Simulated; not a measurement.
The gradient vanishes at this geometry of C2H4Si (drawn as C#C[SiH3]) (point group C2v).

```xyz
7

C      2.0058     0.0000     0.0000
C      0.7778     0.0000     0.0000
Si    -1.0955     0.0000     0.0000
H      3.0795     0.0000     0.0000
H     -1.0590     1.5341     0.0000
H     -1.0590    -1.5341     0.0000
H     -2.6498     0.0000     0.0000
```
Charge 0, spin multiplicity 1.

Question: Minimum or saddle, according to PBE/def2-TZVP, restricted?

Answer: First-order saddle, 1631i cm⁻¹. Modes (cm⁻¹): 1631i, 129, 184, 518, 591, 743 (the lowest ones). The lowest imaginary mode moves mainly H7, H5, H6. Stepping along it and relaxing lowers the energy by 77.8 kcal/mol: the bonds are kept (that point against this one: H–Si 1.49 against 1.53/1.55 Å; C–Si 1.83 against 1.87 Å; sorted bond angles differing by up to 71°), and the point group is then C3v (minimum).  So large a drop along so stiff a mode may mean that the electronic configuration changes on the way.
